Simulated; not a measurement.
Q: Coulomb parameter of the 5f shell of the protactinium ion Pa3+ in the model configuration [Rn] 5f1 7s1, as a second difference U = [E(n + 0.25) + E(n - 0.25) - 2 E(n)] / (0.25)^2 with all orbitals relaxed. "Bare": the charge of the atom changes with n. "Screened": the 7s shell takes up the change at fixed total charge, which measures U(5f,5f) + U(7s,7s) - 2 U(5f,7s). Calculated with a radial shooting solver on a logarithmic mesh with Libxc functionals: scalar-relativistic Kohn-Sham, PBE, spin-unpolarised, spherical densities, finite nucleus; Fermi nuclear charge, rms radius 5.6995 fm. Estimate both.

A: U(bare) = 13.674 eV, U(screened by 7s) = 3.614 eV, against the Slater integral F0(5f,5f) = 17.605 eV with frozen orbitals.

Time and hardware: 5 timed runs behind this took 0.18 to 0.19 s of wall time each (median 0.18 s), on one thread (processor not recorded).
